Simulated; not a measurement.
Species: the indium ion In3+. Configuration: [Ar] 3d10 4s1.5 4p6 4d10 5s0.5 (fractional occupations, a model configuration).

Method: scalar-relativistic Kohn-Sham, LDA (Slater exchange, VWN5 correlation), spin-unpolarised, spherical densities, finite nucleus; Fermi nuclear charge, rms radius 4.6156 fm; computed with a radial shooting solver on a logarithmic mesh with Libxc functionals.

Energy parts (eV):
total: -159790.435
kinetic: 166496.542
electron-nucleus: -384949.671
Hartree: 62832.051
exchange-correlation: -4169.357

Orbitals (lengths in bohr, moments of r in powers of bohr):
| orbital | occ. | eigenvalue (eV) | <r^4> | <r> | <r^2> |
|---|---|---|---|---|---|
| 1s | 2 | -27755.39 | 3.730e-06 | 0.02974 | 0.001197 |
| 2s | 2 | -4186.382 | 0.0006534 | 0.1286 | 0.01951 |
| 2p | 6 | -3763.654 | 0.0004686 | 0.1122 | 0.01537 |
| 3s | 2 | -822.1130 | 0.02970 | 0.3492 | 0.1394 |
| 3p | 6 | -683.6231 | 0.03147 | 0.3475 | 0.1402 |
| 3d | 10 | -467.8649 | 0.02904 | 0.3245 | 0.1251 |
| 4s | 1.5 | -153.1574 | 0.9717 | 0.8441 | 0.8068 |
| 4p | 6 | -111.5081 | 1.421 | 0.9146 | 0.9565 |
| 4d | 10 | -51.1988 | 4.076 | 1.131 | 1.511 |
| 5s | 0.5 | -34.6704 | 40.78 | 2.172 | 5.286 |

The highest occupied level is 5s at -34.670 eV. The electron density at the nucleus is 1.786e+05 e/bohr^3 (large components only).

The calculation behind this needed 0.12 s (wall time) on one thread (processor not recorded).
